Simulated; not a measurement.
Program: an electronic-structure code. Geometries: PBE0-D4/def2-TZVP. ΔE: electronic, gas phase. CCSD(T)/CBS adds triple-zeta CCSD(T) − MP2 to the extrapolated MP2 energy (def2 sets, frozen cores). This one scheme is used for every species. Functionals use def2-TZVPP. One conformer a species, not always the lowest.

`[AlH2][Cl]` + `C=C[SiH2]S` → `C=C[SiH2][S][AlH2]` + HCl  (ligand exchange at the Al–Cl bond)

```json
{"level": "ωB97X-V", "ΔE (kJ/mol)": "44.0"}
{"level": "SCS-MP2/def2-TZVPP", "ΔE (kJ/mol)": "43.7"}
```

(1) What does CCSD(T)/CBS give? (Estimate.)

Largest T1 diagnostic among the species: 0.012.

## Answers

(1) The program gave: +40.2 kJ/mol. The listed levels differ from it by 3.8, 3.5 kJ/mol.

In def2-TZVPP, CCSD(T) changes the Hartree–Fock value by −21.9 kJ/mol (the triples alone add −3.8 kJ/mol) and MP2 changes it by −23.1 kJ/mol. The D4 term adds −11.1 kJ/mol with B3LYP and −6.2 kJ/mol with PBE0; it sums over pairs of atoms, weighted by their polarisabilities, and B3LYP, whose exchange is more repulsive, gets the larger term.

B3LYP here is the variant with VWN-RPA as its local correlation; programs differ in this.

CCSD(T)/CBS has its own doubt, a few kJ/mol and more with outer-core shells, so smaller differences from it don't rank the levels.

Wall-clock times of runs on species here (2 to 12 atoms): PBE0-D4/def2-TZVPP single point (4 runs), 0.2 to 4.7 s each; CCSD(T)/def2-TZVPP single point (4 runs), 0.25 s to 2.9 min each. They ran on 2 to 4 threads of Arm Neoverse V1 (where recorded). Some hosts were shared with other jobs. The program was a development build.
